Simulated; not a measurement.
Two isomers of C2H8Si2: A = `CC1[SiH2][SiH2]1`, B = `C=C([SiH3])[SiH3]`.

Calculated with an electronic-structure code (gas phase, PBE0-D4/def2-TZVP geometries, no zero-point term in ΔE). CCSD(T)/CBS adds triple-zeta CCSD(T) − MP2 to the extrapolated MP2 energy (def2 sets, frozen cores). Functionals use def2-TZVPP. B3LYP here is the variant with VWN-RPA as its local correlation; programs differ in this.

A:

Z-matrix (Å, degrees):
```
C
C 1 1.517
H 1 1.093 2 111.4
H 1 1.094 2 111.5 3 119.7
H 1 1.094 2 111.5 3 -119.7
Si 2 1.903 1 121.9 3 44.1
Si 2 1.903 1 121.9 3 -44.1
H 2 1.093 1 113.1 3 -180.0
H 6 1.483 2 115.3 1 -8.2
H 6 1.483 2 117.4 1 128.9
H 7 1.483 2 117.4 1 -128.9
H 7 1.483 2 115.3 1 8.2
```

B:

```xyz
12

C     0.175    1.252    1.051
C     0.033    0.234    0.197
Si   -1.600   -0.012   -0.671
Si    1.470   -0.915   -0.108
H     1.107    1.440    1.583
H    -0.632    1.951    1.264
H    -2.165   -1.350   -0.348
H    -1.420    0.054   -2.147
H    -2.553    1.046   -0.240
H     2.635   -0.475    0.706
H     1.842   -0.913   -1.549
H     1.108   -2.311    0.260
```

Question: Which is lower in electronic energy at CCSD(T)/CBS, and by how much? (Estimate.)

Answer: Computed: B, by 38.5 kJ/mol.

Question: Give E(B) − E(A) in kJ/mol with B3LYP-D4, PBE-D4, MP2/def2-TZVPP, HF/def2-TZVPP, r2SCAN-D4, B2PLYP, ωB97M-V. (Best estimate.)

Answer: the program gave: B3LYP-D4 -45.1, PBE-D4 -10.7, MP2/def2-TZVPP -36.2, HF/def2-TZVPP -79.3, r2SCAN-D4 -20.5, B2PLYP -43.8, ωB97M-V -35.2. None reverses the order clearly.

Largest T1 diagnostic: 0.012.

In def2-TZVPP, CCSD(T) changes the Hartree–Fock value by +38.3 kJ/mol (the triples alone add +2.9 kJ/mol) and MP2 changes it by +43.0 kJ/mol.

Wall times of runs on species here (12 atoms): PBE-D4/def2-TZVPP single point (2 runs), 2.4 to 2.8 s each; PBE0-D4/def2-TZVPP single point (2 runs), 2.7 to 3.6 s each; r2SCAN-D4/def2-TZVPP single point (2 runs), 4.3 to 5.5 s each; wB97M-V/def2-TZVPP single point (2 runs), 11 s each; PBE0-D4/def2-TZVP relaxation (2 runs), 15 to 29 s each; CCSD(T)/def2-TZVPP single point (2 runs), 77 to 89 s each. They ran on 4 threads of AMD EPYC 7R43 or Arm Neoverse V2. The hosts were shared, so the times are rough. The program was a development build.
